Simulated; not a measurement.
Program: an electronic-structure code.

Input:

```yaml
crystal:
  periodic: [false, false, false]
  atoms:
    - { symbol: C, position_ang: [-2.315633, -1.174746, -0.306374] }
    - { symbol: Si, position_ang: [-1.104279, -0.946134, 1.129524] }
    - { symbol: Si, position_ang: [1.127943, -0.815114, 0.3761] }
    - { symbol: Cl, position_ang: [1.497086, -2.504074, -0.825228] }
    - { symbol: Si, position_ang: [1.641751, 1.094227, -0.902695] }
    - { symbol: "N", position_ang: [1.292412, 2.494852, 0.053675] }
    - { symbol: H, position_ang: [-2.263848, -0.346357, -1.006852] }
    - { symbol: H, position_ang: [-3.336528, -1.237469, 0.058281] }
    - { symbol: H, position_ang: [-2.100613, -2.08634, -0.854702] }
    - { symbol: H, position_ang: [-1.405872, 0.3157, 1.848841] }
    - { symbol: H, position_ang: [-1.229904, -2.057415, 2.096067] }
    - { symbol: H, position_ang: [2.055637, -0.919882, 1.519513] }
    - { symbol: H, position_ang: [3.08216, 1.128076, -1.217934] }
    - { symbol: H, position_ang: [0.903068, 1.009819, -2.185309] }
    - { symbol: H, position_ang: [0.37357, 2.666841, 0.405257] }
    - { symbol: H, position_ang: [1.759949, 3.355316, -0.143865] }
basis:
  gaussian: { orbitals: "6-31G*" }
hamiltonian:
  xc: hf
neb:
  order_check: false
  images: 7
  f_tol: 0.05
  max_iterations: 8
  spring: 0.5
  final_atoms:
    - { symbol: H, position_ang: [1.6163363, 3.13672467, -0.50410815] }
    - { symbol: H, position_ang: [0.69524779, 2.21264556, 0.46147642] }
    - { symbol: H, position_ang: [0.45968606, 1.03529703, -1.99953584] }
    - { symbol: H, position_ang: [2.31339431, 2.22944169, 0.63853594] }
    - { symbol: H, position_ang: [2.16224808, -1.0145509, 1.18894266] }
    - { symbol: H, position_ang: [-1.11781854, -1.68234502, 2.1620336] }
    - { symbol: H, position_ang: [-1.09776611, 0.59003978, 1.45746435] }
    - { symbol: H, position_ang: [-2.2443002, -2.19347229, -0.65881241] }
    - { symbol: H, position_ang: [-3.30219065, -1.04717417, 0.14839697] }
    - { symbol: H, position_ang: [-2.24423245, -0.50865204, -1.14814004] }
    - { symbol: "N", position_ang: [1.56852857, 2.24722533, -0.03711953] }
    - { symbol: Si, position_ang: [1.85586524, 0.76056727, -1.49141926] }
    - { symbol: Cl, position_ang: [1.37584391, -2.83566422, -0.90257909] }
    - { symbol: Si, position_ang: [1.21012383, -0.96288123, 0.04979418] }
    - { symbol: Si, position_ang: [-0.95609507, -0.8161104, 0.97212396] }
    - { symbol: C, position_ang: [-2.31797204, -1.17379105, -0.29275478] }
  initial_path: idpp
```

Run as:

```bash
$ dft run input.yaml --threads 2 --pin off --max-ram 3072MiB --backend cpu --events-out ev --progress --plain --runs-dir out
```

**Question.** What does the program answer?

**Answer.** The input was rejected before any iteration.

```
Error: 12 input errors — fix all and re-run
  1. invalid value for `neb.final_atoms`: atom 0 is H but atom 0 of crystal.atoms is C — the final endpoint must list the same atoms in the same order
  2. invalid value for `neb.final_atoms`: atom 1 is H but atom 1 of crystal.atoms is Si — the final endpoint must list the same atoms in the same order
  3. invalid value for `neb.final_atoms`: atom 2 is H but atom 2 of crystal.atoms is Si — the final endpoint must list the same atoms in the same order
  4. invalid value for `neb.final_atoms`: atom 3 is H but atom 3 of crystal.atoms is Cl — the final endpoint must list the same atoms in the same order
  5. invalid value for `neb.final_atoms`: atom 4 is H but atom 4 of crystal.atoms is Si — the final endpoint must list the same atoms in the same order
  6. invalid value for `neb.final_atoms`: atom 5 is H but atom 5 of crystal.atoms is N — the final endpoint must list the same atoms in the same order
  7. invalid value for `neb.final_atoms`: atom 10 is N but atom 10 of crystal.atoms is H — the final endpoint must list the same atoms in the same order
  8. invalid value for `neb.final_atoms`: atom 11 is Si but atom 11 of crystal.atoms is H — the final endpoint must list the same atoms in the same order
  9. invalid value for `neb.final_atoms`: atom 12 is Cl but atom 12 of crystal.atoms is H — the final endpoint must list the same atoms in the same order
 10. invalid value for `neb.final_atoms`: atom 13 is Si but atom 13 of crystal.atoms is H — the final endpoint must list the same atoms in the same order
 11. invalid value for `neb.final_atoms`: atom 14 is Si but atom 14 of crystal.atoms is H — the final endpoint must list the same atoms in the same order
 12. invalid value for `neb.final_atoms`: atom 15 is C but atom 15 of crystal.atoms is H — the final endpoint must list the same atoms in the same order
```

The run behind this (16 atoms in its input) lasted 0.02 s of wall time on 2 threads of Intel Xeon 6975P-C (Granite Rapids). The host was shared, and the program was a development build.
